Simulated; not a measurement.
The numbers below are computed, except where a source is named.
A nucleus of charge 88.2 with 87 electrons, 87 electrons, occupied as [Rn] 7s1.

Level of theory: scalar-relativistic Kohn-Sham, PBE, spin-polarised, spherical densities, finite nucleus; open shells are filled with parallel spins first (spin-orbit coupling, left out, can overturn this in heavy ions); Fermi nuclear charge, rms radius 5.7211 fm (a radial shooting solver on a logarithmic mesh with Libxc functionals).

Energy parts (hartree):
part                       energy
total                 -25107.2553
kinetic                29017.7512
electron-nucleus      -63111.8578
Hartree                 9424.4861
exchange-correlation    -437.6349

Orbitals (lengths in bohr, moments of r in powers of bohr; <r^-3> diverges for s and p1/2):
orbital	occ.	eigenvalue (hartree)	<1/r>	<r^-3>	<r^2>
1s up	1	-3847.521	113.9	-	0.0002945
1s down	1	-3847.521	113.9	-	0.0002945
2s up	1	-708.0342	26.82	-	0.004424
2s down	1	-708.0341	26.82	-	0.004424
2p up	3	-596.5716	22.89	39780	0.003875
2p down	3	-596.5715	22.89	39780	0.003875
3s up	1	-176.0312	9.919	-	0.02835
3s down	1	-176.0311	9.919	-	0.02835
3p up	3	-144.7186	8.800	9491	0.02995
3p down	3	-144.7185	8.800	9491	0.02995
3d up	5	-115.6895	8.204	1094	0.02487
3d down	5	-115.6893	8.204	1094	0.02487
4s up	1	-43.49923	4.310	-	0.1325
4s down	1	-43.49901	4.310	-	0.1325
4p up	3	-33.24879	3.829	2435	0.1533
4p down	3	-33.24854	3.829	2435	0.1533
4d up	5	-22.30553	3.456	253.1	0.1687
4d down	5	-22.30524	3.456	253.1	0.1687
4f up	7	-10.48885	3.100	54.99	0.1754
4f down	7	-10.48856	3.100	54.99	0.1754
5s up	1	-9.31423	1.901	-	0.5928
5s down	1	-9.31374	1.901	-	0.5928
5p up	3	-6.24704	1.643	535.0	0.7572
5p down	3	-6.24639	1.643	535.1	0.7571
5d up	5	-2.89041	1.332	43.13	1.112
5d down	5	-2.88929	1.332	43.15	1.112
6s up	1	-1.59020	0.7872	-	3.073
6s down	1	-1.58749	0.7881	-	3.061
6p up	3	-0.89928	0.6228	77.91	4.770
6p down	3	-0.89323	0.6264	78.92	4.705
7s up	1	-0.34107	0.3031	-	19.08
7s down	0	-0.31289	0.3100	-	18.25

The highest occupied level is 7s up at -9.281 eV. The density falls to 0.001 e/bohr^3 at r = 4.72 bohr. The spin density at the nucleus is 118.4 e/bohr^3 (1s 0.4, 2s 0.1, 3s 0.0, 4s 0.0, 5s -0.1, 6s -1.8, 7s 119.7). The electron density at the nucleus is 4.932e+06 e/bohr^3 (large components only). Summed over all electrons, <r^2> = 76.33 bohr^2, which gives a Langevin (diamagnetic) susceptibility term of -60.5 x 10^-6 cm^3/mol. Spin moment in Bohr magnetons: 1.

Time and hardware: the calculation behind this took 0.34 s on one thread (processor not recorded).
